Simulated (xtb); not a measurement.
xtb input (GFN-FF):

```bash
xtb mol.xyz --gfnff --opt tight --chrg 0 --uhf 0
```
mol.xyz:
```
2

Ga    -0.00000000    -0.00000000    -0.05278277
H      0.00000000     0.00000000     1.63626580
```

Output:

```
           -------------------------------------------------
          |                Calculation Setup                |
           -------------------------------------------------

          ==================== Thresholds ====================
          CN  :   150.00000
          rep :   500.00000
          disp:  2500.00000
          HB1 :   250.00000
          HB2 :   450.00000

          Pauling EN used:
          Z : 1  EN :  2.20
          Z :31  EN :  1.81
          electric field strengths (au): 0.000

           -------------------------------------------------
          |           Force Field Initialization            |
           -------------------------------------------------

          distances ...
          ----------------------------------------
          generating topology and atomic info file ...
          pair mat ...
          computing topology distances matrix with Floyd-Warshall algo ...
          making topology EEQ charges ...
          #fragments for EEQ constrain: 1
          ----------------------------------------
          generating topology and atomic info file ...
          pair mat ...
          computing topology distances matrix with Floyd-Warshall algo ...
          making topology EEQ charges ...
          #fragments for EEQ constrain: 1
          rings ...
          # BATM   0
          # H in HB   1

  atom   neighbors  erfCN metchar sp-hybrid imet pi  qest     coordinates
    1  Ga      1    0.88   0.30         0    1    0   0.006   -0.000000   -0.000000   -0.099745
    2  H       1    0.88   0.03         0    0    0  -0.006    0.000000    0.000000    3.092094

          #atoms :   2
          #bonds :   1
          #angl  :   0
          #tors  :   0
          #nmol  :   1
          #optfrag :   1
           -------------------------------------------------
          |                   G F N - F F                   |
          |          A general generic force-field          |
          |                  Version 1.0.3                  |
           -------------------------------------------------
          Number of HB bonds (bound hydrogen)     0
          Number of HB bonds (unbound hydrogen)   0
          Number of XB bonds                      0

 E+G (total)                   0 d,  0 h,  0 min,  0.000 sec
 distance/D3 list               ...        0 min,  0.000 sec (  1.991%)
 non bonded repulsion           ...        0 min,  0.000 sec ( 10.546%)
 dCN                            ...        0 min,  0.000 sec (  3.112%)
 EEQ energy and q               ...        0 min,  0.000 sec ( 14.829%)
 D3                             ...        0 min,  0.000 sec ( 16.840%)
 EEQ gradient                   ...        0 min,  0.000 sec ( 10.746%)
 bonds                          ...        0 min,  0.000 sec (  7.164%)
 bend and torsion               ...        0 min,  0.000 sec (  1.711%)
 bonded ATM                     ...        0 min,  0.000 sec (  1.511%)
 HB/XB (incl list setup)        ...        0 min,  0.000 sec ( 11.227%)

         :::::::::::::::::::::::::::::::::::::::::::::::::::::
         ::                     SUMMARY                     ::
         :::::::::::::::::::::::::::::::::::::::::::::::::::::
         :: total energy              -0.101108305207 Eh    ::
         :: gradient norm              0.039599125483 Eh/a0 ::
         ::.................................................::
         :: bond energy               -0.101567037448 Eh    ::
         :: angle energy               0.000000000000 Eh    ::
         :: torsion energy             0.000000000000 Eh    ::
         :: repulsion energy           0.000708237321 Eh    ::
         :: electrostat energy        -0.000033310876 Eh    ::
         :: dispersion energy         -0.000216194203 Eh    ::
         :: HB energy                  0.000000000000 Eh    ::
         :: XB energy                  0.000000000000 Eh    ::
         :: bonded atm energy          0.000000000000 Eh    ::
         :: external energy            0.000000000000 Eh    ::
         :: add. restraining           0.000000000000 Eh    ::
         :: total charge               0.000000000000 e     ::
         :::::::::::::::::::::::::::::::::::::::::::::::::::::

      -----------------------------------------------------------
     |                   =====================                   |
     |                        A N C O P T                        |
     |                   =====================                   |
     |               Approximate Normal Coordinate               |
     |                Rational Function Optimizer                |
      -----------------------------------------------------------
      -----------------------------------------------------------
     |                   =====================                   |
     |                        A N C O P T                        |
     |                   =====================                   |
     |               Approximate Normal Coordinate               |
     |                Rational Function Optimizer                |
      -----------------------------------------------------------

          ...................................................
          :                      SETUP                      :
          :.................................................:
          :   optimization level             tight          :
          :   max. optcycles                   200          :
          :   ANC micro-cycles                  20          :
          :   degrees of freedom                 1          :
          :.................................................:
          :   RF solver                   davidson          :
          :   write xtbopt.log                true          :
          :   linear (good luck)              true          :
          :   energy convergence         0.1000000E-05 Eh   :
          :   grad. convergence          0.8000000E-03 Eh/α :
          :   maxmium RF displ.          1.0000000          :
          :   Hlow (freq-cutoff)         0.1000000E-01      :
          :   Hmax (freq-cutoff)         5.0000000          :
          :   S6 in model hess.         20.0000000          :
          ...................................................

generating ANC from exact Hessian ...
Using GFN-FF Lindh-Hessian
 Shifting diagonal of input Hessian by    0.0000000000000000
 Lowest  eigenvalues of input Hessian
    0.000000    0.000000    0.000000    0.000000    0.000000    0.201732
 Highest eigenvalues
    0.000000    0.000000    0.000000    0.000000    0.000000    0.201732

........................................................................
.............................. CYCLE    1 ..............................
........................................................................
     iter. time                 ...        0 min,  0.000 sec
 * total energy  :    -0.1011083 Eh     change        0.0000000E+00 Eh
   gradient norm :     0.0395991 Eh/α   predicted     0.0000000E+00 (   0.00%)
   displ. norm   :     0.1892641 α      lambda       -0.7494695E-02
   maximum displ.:     0.1892641 α      in ANC's #1, #1, #1, ...

........................................................................
.............................. CYCLE    2 ..............................
........................................................................
     iter. time                 ...        0 min,  0.000 sec
 * total energy  :    -0.1041123 Eh     change       -0.3003952E-02 Eh
   gradient norm :     0.0085094 Eh/α   predicted    -0.3881580E-02 (  29.22%)
   displ. norm   :     0.0334393 α      lambda       -0.2845448E-03
   maximum displ.:     0.0334393 α      in ANC's #1, #1, #1, ...

........................................................................
.............................. CYCLE    3 ..............................
........................................................................
     iter. time                 ...        0 min,  0.000 sec
 * total energy  :    -0.1042489 Eh     change       -0.1366663E-03 Eh
   gradient norm :     0.0003045 Eh/α   predicted    -0.1424324E-03 (   4.22%)
   displ. norm   :     0.0017328 α      lambda       -0.3491720E-06
   maximum displ.:     0.0017328 α      in ANC's #1, #1, #1, ...

........................................................................
.............................. CYCLE    4 ..............................
........................................................................
     iter. time                 ...        0 min,  0.000 sec
 * total energy  :    -0.1042491 Eh     change       -0.1357842E-06 Eh
   gradient norm :     0.0001478 Eh/α   predicted    -0.1758736E-06 (  29.52%)
   displ. norm   :     0.0005664 α      lambda       -0.5533177E-07
   maximum displ.:     0.0005664 α      in ANC's #1, #1, #1, ...

   *** GEOMETRY OPTIMIZATION CONVERGED AFTER 4 ITERATIONS ***

------------------------------------------------------------------------
 total energy gain   :        -0.0031408 Eh       -1.9709 kcal/mol
 total RMSD          :         0.1114101 a0        0.0590 Å
 total power (kW/mol):        -2.0615122 (step)********** (real)
------------------------------------------------------------------------

 ANCopt (total)                0 d,  0 h,  0 min,  0.001 sec
 optimizer setup                ...        0 min,  0.000 sec ( 11.861%)
 model hessian                  ...        0 min,  0.000 sec (  3.359%)
 ANC generation                 ...        0 min,  0.000 sec ( 13.571%)
 coordinate transformation      ...        0 min,  0.000 sec (  3.314%)
 single point calculation       ...        0 min,  0.000 sec ( 15.725%)
 optimization log               ...        0 min,  0.000 sec ( 12.265%)
 hessian update                 ...        0 min,  0.000 sec (  3.013%)
 rational function              ...        0 min,  0.000 sec ( 12.706%)

================
 final structure:
================
2
 xtb: 6.7.1 (edcfbbe)
Ga           0.00000000000000        0.00000000000000        0.00617290156118
H            0.00000000000000        0.00000000000000        1.57731012843882
Note: The following floating-point exceptions are signalling: IEEE_DIVIDE_BY_ZERO IEEE_UNDERFLOW_FLAG IEEE_DENORMAL
normal termination of xtb

 Bond Distances (Angstroems)
 ---------------------------
Ga1-H2=1.5711        H2-Ga1=1.5711
 Ga H  Rav=1.5711 sigma=0.0000  Rmin=1.5711  Rmax=1.5711     1

 selected bond angles (degree)
 --------------------

 selected dihedral angles (degree)
 ---------------------------------

           -------------------------------------------------
          |                Final Singlepoint                |
           -------------------------------------------------
         :::::::::::::::::::::::::::::::::::::::::::::::::::::
         ::                     SUMMARY                     ::
         :::::::::::::::::::::::::::::::::::::::::::::::::::::
         :: total energy              -0.104249059377 Eh    ::
         :: gradient norm              0.000147840902 Eh/a0 ::
         ::.................................................::
         :: bond energy               -0.105695308870 Eh    ::
         :: angle energy               0.000000000000 Eh    ::
         :: torsion energy             0.000000000000 Eh    ::
         :: repulsion energy           0.001690652628 Eh    ::
         :: electrostat energy        -0.000031023342 Eh    ::
         :: dispersion energy         -0.000213379793 Eh    ::
         :: HB energy                  0.000000000000 Eh    ::
         :: XB energy                  0.000000000000 Eh    ::
         :: bonded atm energy          0.000000000000 Eh    ::
         :: external energy            0.000000000000 Eh    ::
         :: add. restraining           0.000000000000 Eh    ::
         :: total charge               0.000000000000 e     ::
         :::::::::::::::::::::::::::::::::::::::::::::::::::::

           -------------------------------------------------
          |                Property Printout                |
           -------------------------------------------------

molecular dipole:
                 x           y           z       tot (Debye)
 q only:        0.000       0.000      -0.021       0.053
           -------------------------------------------------
          |                Geometry Summary                 |
           -------------------------------------------------

      molecular mass/u    :       70.7310068
   center of mass at/Å    :        0.0000000       0.0000000       0.0285621
  moments of inertia/u·Å² :        0.0000000E+00   0.2452618E+01   0.2452618E+01
rotational constants/cm⁻¹ :             Infinity   0.6873321E+01   0.6873321E+01

 * 1 selected distances

     #   Z          #   Z                                           value/Å
     0   0          0   0                                         0.0000000 (max)

 * 0 distinct bonds (by element types)

   Z      Z             #   av. dist./Å        max./Å        min./Å

optimized geometry written to: xtbopt.xyz

           -------------------------------------------------
          | TOTAL ENERGY               -0.104249059377 Eh   |
          | GRADIENT NORM               0.000147840902 Eh/α |
           -------------------------------------------------
########################################################################
[WARNING] Runtime exception occurred
-1- gfnff_setup: Could not read topology file.
########################################################################

------------------------------------------------------------------------
------------------------------------------------------------------------
 total:
 SCF:
 ANC optimizer:
```
